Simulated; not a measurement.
One change: `C=[C]([GaH2])[GaH][F]` becomes `C=[C](F)[GaH2]`.

PBE0-D4/def2-TZVP geometries, multiplicity 1. Each molecule was computed in one conformer, which needn't be the lowest.

Scalar relativity is left out up to krypton.

```csv
property,`C=[C]([GaH2])[GaH][F]`
HOMO energy (PBE/def2-TZVPP) / eV,-6.38
HOMO energy (B3LYP/def2-TZVPP) / eV,-7.36
HOMO–LUMO gap (ωB97M-V/def2-TZVPP) / eV,9.23
LUMO energy (PBE/def2-TZVPP) / eV,-3.10
LUMO energy (PBE0/def2-TZVPP) / eV,-2.25
HOMO energy (ωB97M-V/def2-TZVPP) / eV,-9.65
```

(1) What does the change do to each property? (An estimate is asked.)

Results:

(1) The program gave:
| property | `C=[C](F)[GaH2]` | shift |
| --- | --- | --- |
| HOMO energy (PBE/def2-TZVPP) / eV | -6.62 | -0.24 |
| HOMO energy (B3LYP/def2-TZVPP) / eV | -7.57 | -0.21 |
| HOMO–LUMO gap (ωB97M-V/def2-TZVPP) / eV | 9.80 | 0.57 |
| LUMO energy (PBE/def2-TZVPP) / eV | -2.80 | 0.30 |
| LUMO energy (PBE0/def2-TZVPP) / eV | -1.99 | 0.26 |
| HOMO energy (ωB97M-V/def2-TZVPP) / eV | -10.03 | -0.38 |

With PBE0 the HOMO falls by 0.25 eV and the LUMO rises by 0.26 eV, so the gap widens by about 0.51 eV. PBE moves the HOMO by -0.24 eV and ωB97M-V by -0.38 eV. The zero-point energy changes by -17.7 kJ/mol with -6 modes.

B3LYP here is the variant with VWN-RPA as its local correlation; programs differ in this.

Wall times of runs on species here (8 to 10 atoms): PBE0-D4/def2-TZVPP single point (2 runs), 2.6 to 6.5 s each on 2 threads; PBE0-D4/def2-TZVP vibrational analysis (2 runs), 59 s to 1.8 min each on 2 threads, plus one NVIDIA H100 GPU for one of the runs. They ran on AMD EPYC 7R13 or Arm Neoverse V2. The hosts and some GPUs were shared, and the program was a development build.
